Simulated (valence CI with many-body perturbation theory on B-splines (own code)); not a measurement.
Which ion has this spectrum?

A relativistic CI+MBPT calculation for an atom or ion with 7 electrons gives these levels (× 10³ cm⁻¹):

```csv
J,Parity,E,g
3/2,odd,0.00,1.29
3/2,odd,27007,1.42
5/2,odd,27182,1.14
1/2,odd,27774,0.59
5/2,even,30810,1.42
1/2,even,31932,1.95
3/2,even,31942,1.15
3/2,odd,54874,1.27
3/2,even,58134,1.58
5/2,even,58486,1.27
1/2,even,59240,1.32
3/2,even,59277,0.98
3/2,odd,63472,1.28
1/2,even,86487,1.89
```

The energies are calculated, and their last digits are not significant.

**Question.** Which is it?
A. Pa84+
B. Fr80+
C. Ac82+
D. Rn79+

**Answer.** C. Ac82+, ground level (2s^2 2p1/2^2 2p3/2) J=3/2.

Time and hardware: the run behind this took 91 s of wall time on one thread of AMD EPYC 9R45 (Zen 5). The host was shared, so the time is rough.
